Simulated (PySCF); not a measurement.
Ga2(mu-F)2(F)4 (F₆Ga₂), SMILES [F][Ga]([F])[F].[F][Ga]([F])[F] (of the two monomers; the molecule is their bridged dimer), neutral, multiplicity 1. Atoms are numbered in the order given.

```xyz
8

Ga     0.0000     0.0000     1.4740
Ga     0.0000     0.0000    -1.4740
F     -1.2246     0.0000     0.0000
F      0.0000    -1.5481     2.2489
F      0.0000     1.5481     2.2489
F      1.2246     0.0000     0.0000
F      0.0000    -1.5481    -2.2489
F      0.0000     1.5481    -2.2489
```
Charge 0, spin multiplicity 1.

Geometry: B3LYP-D3(BJ)/def2-SVP. The isomer is the one that the SMILES or the coordinates give; other isomers of the formula were not compared.

Calculation: C-PCM-B3LYP/def2-SVP (PySCF 2.14.0).

The values are the electrostatic part of the solvation free energy, E(continuum) − E(gas) at the gas-phase geometry, in a cavity of scaled van der Waals radii (PySCF's table); cavitation and dispersion terms are not included. A continuum can't describe solvent molecules that bind to the metal. In vacuum the orbital gap is 8.44 eV. The dipole moment in vacuum is 0.00 D.

**Question.** Estimate the values in water (ε = 78.36), N,N-dimethylformamide (ε = 37.22), diethylether (ε = 4.24). (The exact figures need the calculation; the answer reports its results.)

**Answer.** 
```tsv
solvent	ε	ΔG(elec) (kcal/mol)	dipole (D)	gap (eV)
water	78.36	-10.0	0.00	8.68
N,N-dimethylformamide	37.22	-9.9	0.00	8.67
diethylether	4.24	-7.7	0.00	8.62
```
